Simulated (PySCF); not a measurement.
A PySCF script (with the pyscf-properties extension) for the NMR shieldings of `CS(=O)(=O)CC#C[SiH2][SiH3]`, C$_{4}$H$_{10}$O$_{2}$SSi$_{2}$, on a GFN2-xTB geometry:

```python
import basis_set_exchange as bse
import numpy as np
from pyscf import gto, dft
from pyscf.prop import nmr

atoms = """
C     1.778625   -0.711743   -1.826476
S     2.607646   -0.413282   -0.240946
O     3.905069   -1.032741   -0.272444
O     2.541758    0.988370    0.058494
C     1.576070   -1.334042    0.968364
C     0.227368   -0.871022    0.841538
C    -0.892653   -0.453687    0.679949
Si   -2.587615    0.267724    0.492400
Si   -2.829720    2.093124    1.888123
H     1.839071   -1.769088   -2.046756
H     0.753447   -0.380893   -1.725490
H     2.298252   -0.134678   -2.580568
H     1.689900   -2.389428    0.730865
H     1.995045   -1.116886    1.949191
H    -3.507355   -0.848647    0.761837
H    -2.701621    0.564088   -0.945754
H    -4.202195    2.610833    1.833076
H    -1.936559    3.191282    1.518643
H    -2.564336    1.749968    3.287690
"""
names = dict.fromkeys(["C", "S", "O", "Si", "H"], "pcSseg-1")
basis = {el: gto.basis.parse(bse.get_basis(n, elements=[el], fmt="nwchem")) for el, n in names.items()}
mol = gto.M(atom=atoms, basis=basis, charge=0, verbose=0)
mf = dft.RKS(mol, xc="PBE0")
mf.grids.level = 2
mf.grids.alignment = dft.numint.BLKSIZE   # the property module wants whole blocks of grid points
mf.conv_tol = 1e-9
mf.kernel()

calc = nmr.RKS(mf)   # GIAO
C = mf.mo_coeff
Co = C[:, mf.mo_occ > 0]
resp = mf.gen_response(singlet=True, hermi=2)
def vind(x):   # induced exchange potential for any number of trial vectors
    d = np.einsum("pi,xij,qj->xpq", C, 2 * x.reshape(-1, C.shape[1], Co.shape[1]), Co, optimize=True)
    return np.einsum("xpq,pi,qj->xij", resp(d - d.transpose(0, 2, 1)), C, Co, optimize=True).ravel()
mo1, _ = nmr.rhf.solve_mo1(calc, with_cphf=vind)
sigma = calc.kernel(mo1)
for i, s in enumerate(sigma):   # ppm
    print("%2d %-2s %9.2f" % (i, mol.atom_pure_symbol(i), np.trace(s) / 3))
```

Question: What does it print?

Answer: 
```
 0 C     143.26
 1 S     198.02
 2 O     105.73
 3 O     111.44
 4 C     133.72
 5 C      78.42
 6 C      94.55
 7 Si    450.33
 8 Si    464.70
 9 H      29.53
10 H      28.01
11 H      28.99
12 H      28.12
13 H      27.97
14 H      27.32
15 H      27.31
16 H      28.28
17 H      28.05
18 H      28.09
```

These numbers come from an equivalent density-fitted implementation of the same equations, which agrees with the script to about 0.01 ppm for H and up to a few tenths of a ppm for heavy atoms, so last digits may differ.

Question: Turn these shieldings into chemical shifts. Referencing at the same level of theory: TMS for ¹³C (σref 186.93), ²⁹Si (σref 349.16), ¹H (σref 31.72); ³³S (σref 503.73) vs CS2; H2O for ¹⁷O (σref 336.08).

Answer: Averaging equivalent atoms: C 5: 108.5; C 6: 92.4; C 4: 53.2; C 0: 43.7; S 1: 306; O 2/3: 227.5; Si 7: -101.2; Si 8: -115.5; H 14/15: 4.40; H 12/13: 3.67; H 16/17/18: 3.58; H 9/10/11: 2.87 ppm. Experimental scales use liquid or dissolved standards, which lie at an offset from isolated H2O (liquid H2O: subtract about 36 ppm).

Size and cost of the density-fitted run: 224 basis functions, 92 s wall time on 1 thread of an Arm Neoverse N1, shared host; peak memory 1.1 GiB.
